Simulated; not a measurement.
The numbers below are computed, except where a source is named.
All-electron atom: Md69+ in [Ar] 3d10 4s2 4p2. Code: a radial shooting solver on a logarithmic mesh with Libxc functionals. Model: non-relativistic Kohn-Sham, TPSS, spin-polarised, spherical densities, point nucleus; open shells are filled with parallel spins first (spin-orbit coupling, left out, can overturn this in heavy ions); meta-GGA in the generalised Kohn-Sham scheme; relativity is left out, which matters for an element this heavy.

Radial electron density D(r) = 4 pi r^2 rho(r):

r (bohr),D(r) (e/bohr),spin D(r)
0.001287,12.01,0.000195
0.001637,18.09,0.000483
0.002064,26.39,0.00116
0.002624,38.09,0.00285
0.003336,53.35,0.00693
0.004207,71.24,0.0160
0.005348,91.67,0.0373
0.006798,111.2,0.0839
0.008642,125.7,0.181
0.0109,131.4,0.360
0.01385,128.1,0.681
0.01761,121.9,1.17
0.02221,124.0,1.73
0.02824,143.0,2.14
0.0359,171.3,1.93
0.04563,184.8,0.913
0.05755,170.1,0.00972
0.07316,148.8,0.892
0.093,154.2,3.49
0.1173,164.5,3.88
0.1491,128.7,0.682
0.1895,65.38,1.38
0.241,33.08,8.38
0.3039,22.44,9.87
0.3863,8.938,4.24
0.4911,1.351,0.646
0.6193,0.07028,0.0341
0.7873,0.0007935,0.000396

D(r) has 3 maxima, at r = 0.0112, 0.0453, 0.114 bohr, and minima at 0.0192, 0.0786 bohr, inside which lie 1.93, 11.46 electrons.

Cost: the run behind this took 0.13 s (wall time) on one thread (processor not recorded).
